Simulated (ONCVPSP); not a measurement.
## Transferability test, ONCV potential for Cu (Z = 29)

* Element: Cu (Z = 29)
* Generator: ONCVPSP 4.0.1
* Type: optimised norm-conserving Vanderbilt (ONCV)
* Functional: PBEsol
* Relativity: scalar-relativistic
* Frozen core: [Ne]
* Valence charge: 19
* Reference configuration: 3s2 3p6 3d10 4s1
* Partial waves: 3s+4s: rc 1.30 bohr, ncon 4, nbas 7, qcut 11 1/bohr, 2 projectors; 3p: rc 0.80 bohr, ncon 4, nbas 9, qcut 11.8 1/bohr, 2 projectors, debl 2.4 Ha; 3d: rc 1.40 bohr, ncon 4, nbas 8, qcut 13.4 1/bohr, 2 projectors, debl 3.3 Ha
* Local potential: polynomial inside 0.65 bohr (lpopt 5, dvloc0 0 Ha)
* Core correction: polynomial model core, fcfact 0.2

In the p channel the program set the typed energies aside and used -2.646, 0.250 Ha.

Energies are relative to the spin-unpolarised reference configuration 3s2 3p6 3d10 4s1; without spin polarisation the order of configurations can differ from experiment. Not all tests gave a result: 1 of 4 tests not solved or not reliable.

```csv
valence configuration,charge,ΔE all-electron (eV),error AE − PS (meV)
3s2 3p6 3d10 4s0,+1,8.106,+3.8
3s2 3p6 3d9 4s0,+2,29.419,+1.1
3s2 3p6 3d10 4s0 4p1,0,4.172,+1.6
```

Levels in the configuration 3s2 3p6 3d10 4s0 4p1:

```csv
level,all-electron (eV),pseudo (eV)
3s,-116.539,-116.538
3p,-74.151,-74.146
3d,-7.179,-7.182
4p,-1.705,-1.704
```

Run time: the ONCVPSP run behind this took 4.1 s of wall time on one thread (processor not recorded). The command was `oncvpsp.x < Cu.dat > Cu.out`.
